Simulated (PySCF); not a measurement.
C2H7BF3N (SMILES CNC.FB(F)F), singlet, at a GFN2-xTB geometry; M062X/6-31G, IEF-PCM(dimethylsulfoxide) run with PySCF.

PySCF was given this input:
```python
from pyscf import gto, scf, dft, solvent

mol = gto.Mole()
mol.atom = '''
    B     0.630045    0.442828   -0.212780
    F     1.437949   -0.232662   -1.068675
    F     1.089444    0.479438    1.059535
    F     0.241042    1.651873   -0.690730
    C    -1.804345    0.177424    0.680243
    N    -0.793414   -0.472698   -0.155653
    C    -0.519827   -1.845054    0.274634
    H    -2.738066   -0.386531    0.675564
    H    -1.420732    0.242849    1.696925
    H    -1.979112    1.185966    0.312369
    H    -1.112473   -0.481069   -1.124337
    H    -1.428795   -2.447984    0.262139
    H    -0.113618   -1.815208    1.284182
    H     0.225586   -2.285340   -0.383802
'''
mol.basis = '6-31g'
mol.charge = 0
mol.spin = 0
mol.verbose = 4
mol.build()

mf = dft.RKS(mol)
mf.xc = 'm062x'
mf = mf.PCM()
mf.with_solvent.method = 'IEF-PCM'
mf.with_solvent.eps = 46.826
mf.kernel()
```

Task: Write the output that PySCF gives for this input, abridged.

Result: 
```
PySCF version 2.14.0

[INPUT] verbose = 4
[INPUT] num. atoms = 14
[INPUT] num. electrons = 58
[INPUT] charge = 0
[INPUT] spin (= nelec alpha-beta = 2S) = 0
[INPUT] symmetry False subgroup None
[INPUT] Mole.unit = angstrom
[INPUT] Symbol           X                Y                Z      unit          X                Y                Z       unit  Magmom
[...]
nuclear repulsion = 349.523135266546
number of shells = 49
number of NR pGTOs = 182
number of NR cGTOs = 77
basis = 6-31g
ecp = {}

******** <class 'pyscf.solvent._attach_solvent.PCMRKS'> ********
method = PCMRKS
initial guess = minao
damping factor = 0
level_shift factor = 0
DIIS = <class 'pyscf.scf.diis.CDIIS'>
diis_start_cycle = 1
diis_space = 8
diis_damp = 0
SCF conv_tol = 1e-09
SCF conv_tol_grad = None
SCF max_cycles = 50
direct_scf = True
direct_scf_tol = 1e-13
XC library pyscf.dft.libxc version 7.1.2
    S. Lehtola, C. Steigemann, M. J. T. Oliveira, and M. A. L. Marques,  SoftwareX 7, 1–5 (2018)
XC functionals = m062x
    Y. Zhao and D. G. Truhlar,  Theor. Chem. Acc. 120, 215 (2008)
    Y. Zhao and D. G. Truhlar,  Theor. Chem. Acc. 120, 215 (2008)
radial grids:
    Treutler-Ahlrichs [JCP 102, 346 (1995); DOI:10.1063/1.469408] (M4) radial grids

becke partition: Becke, JCP 88, 2547 (1988); DOI:10.1063/1.454033
pruning grids: <function nwchem_prune>
grids dens level: 3
symmetrized grids: False
atomic radii adjust function: <function treutler_atomic_radii_adjust>
small_rho_cutoff = 0
******** <class 'pyscf.solvent.pcm.PCM'> (In testing) ********

WARN: PCM is an experimental feature. It is still in testing.
Features and APIs may be changed in the future.

lebedev_order = 29 (302 grids per sphere)
eps = 46.826
frozen = False
Set gradient conv threshold to 3.16228e-05
Initial guess from minao.
tot grids = 167632
PCM E_diel = -0.000575385927788676
Solvent Energy = -0.000575385927788676
init E= -460.360467056065
[...]
PCM E_diel = -0.0286154047121551
Solvent Energy = -0.0286154047121551
cycle= 1 E= -459.392475351884  delta_E= 0.968  |g|= 0.775  |ddm|= 3.19
[...]
PCM E_diel = -0.0205424055179386
Solvent Energy = -0.0205424055179386
cycle= 2 E= -459.401564619454  delta_E= -0.00909  |g|= 0.812  |ddm|= 1.14
[...]
PCM E_diel = -0.0236126322997296
Solvent Energy = -0.0236126322997296
cycle= 3 E= -459.50427607353  delta_E= -0.103  |g|= 0.0331  |ddm|= 0.508
[...]
PCM E_diel = -0.0235504247404784
Solvent Energy = -0.0235504247404784
cycle= 4 E= -459.504398008355  delta_E= -0.000122  |g|= 0.0277  |ddm|= 0.0479
[...]
PCM E_diel = -0.0235615478652871
Solvent Energy = -0.0235615478652871
cycle= 5 E= -459.504554222821  delta_E= -0.000156  |g|= 0.00194  |ddm|= 0.0196
[...]
PCM E_diel = -0.0235709977059751
Solvent Energy = -0.0235709977059751
cycle= 6 E= -459.50455520435  delta_E= -9.82e-07  |g|= 0.000529  |ddm|= 0.00276
[...]
PCM E_diel = -0.0235684585103486
Solvent Energy = -0.0235684585103486
cycle= 7 E= -459.504555280775  delta_E= -7.64e-08  |g|= 0.000156  |ddm|= 0.000655
[...]
PCM E_diel = -0.0235687874504591
Solvent Energy = -0.0235687874504591
cycle= 8 E= -459.504555287024  delta_E= -6.25e-09  |g|= 1.77e-05  |ddm|= 0.00016
[...]
PCM E_diel = -0.0235689700751177
Solvent Energy = -0.0235689700751177
cycle= 9 E= -459.504555287146  delta_E= -1.22e-10  |g|= 2.32e-06  |ddm|= 3.74e-05
[...]
PCM E_diel = -0.023568962787846
Solvent Energy = -0.023568962787846
Extra cycle  E= -459.504555287149  delta_E= -2.5e-12  |g|= 1.76e-06  |ddm|= 4.17e-06
converged SCF energy = -459.504555287149
```
